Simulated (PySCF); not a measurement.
Here is a job for PySCF.
```python
from pyscf import gto, scf, dft

mol = gto.Mole()
mol.atom = '''
    C     1.309918   -0.189567    0.149130
    C     0.099511   -0.014401    0.011329
    C    -1.214158    0.175709   -0.138228
    H     2.358167   -0.341265    0.268470
    H    -1.596211    1.026369   -0.702625
    H    -1.933585   -0.515550    0.300768
'''
mol.basis = 'pcseg-1'
mol.charge = 1
mol.spin = 0
mol.verbose = 5
mol.build()

mf = dft.RKS(mol)
mf.xc = 'mn15'
mf.kernel()
mf.analyze()
```

Problem. Predict the number of basis functions from MN15/pcseg-1 run with PySCF.

Solution. 57

Problem. What is the computed nuclear repulsion energy (MN15/pcseg-1)?

Solution. 53.7036 Eh

Problem. Estimate the HOMO energy that MN15/pcseg-1 returns for this input.

Solution. -16.20 eV

Problem. Estimate the HOMO-LUMO gap that MN15/pcseg-1 returns for this input.

Solution. 5.69 eV
